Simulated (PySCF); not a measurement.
Calculation: B3LYP-D3(BJ)/def2-TZVP // B3LYP-D3(BJ)/def2-SVP (PySCF). All species are isolated molecules in the gas phase. One relaxed conformer stands for a flexible species; it need not be the lowest. B3LYP has the VWN-RPA correlation part, as in Gaussian. Excitations are Tamm–Dancoff values on a coarser integration grid. The basis has no diffuse functions, so Rydberg states are missing or too high.

Reference species (SMILES): `O=CC1=C(C(F)(F)F)[SiH2]C=C1` (O–C–C–C torsion 180°) (neutral, multiplicity 1).

S1–T1 gap (TDA): 0.75 eV
HOMO–LUMO gap: 4.25 eV

Changed species: `C1([SiH2]C=CC=1C(F)(F)F)C=O` (O–C–C–Si torsion 0°).

Q: Give the shifts of the S1–T1 gap (TDA) and HOMO–LUMO gap.

A: the S1–T1 gap (TDA) falls by 0.06 eV, to 0.69 eV; the HOMO–LUMO gap rises by 0.03 eV, to 4.28 eV.
